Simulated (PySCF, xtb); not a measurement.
C2H7ClSi, SMILES C[SiH](C)Cl.

Harmonic wavenumbers (cm⁻¹) from xtb with GFN2-xTB at its own minimum, in rising order: 106, 117, 160, 167, 212, 463, 622, 630, 705, 759, 806, 838, 844, 852, 1376, 1378, 1477, 1481, 1481, 1485, 2224, 3029, 3033, 3039, 3042, 3048, 3051.

### Question
What does PBE-D3(BJ)/def2-SVP (PySCF 2.14.0) give at its own minimum? (Estimate from the structure and the level; the computed values follow.)

### Answer
154, 165, 184, 187, 233, 496, 600, 650, 679, 703, 758, 832, 870, 878, 1215, 1220, 1372, 1376, 1380, 1390, 2164, 2975, 2976, 3074, 3075, 3087, 3087. Paired by order, the mean absolute difference is 54 cm⁻¹ and the zero-point energies are 52.1 and 51.1 kcal/mol.
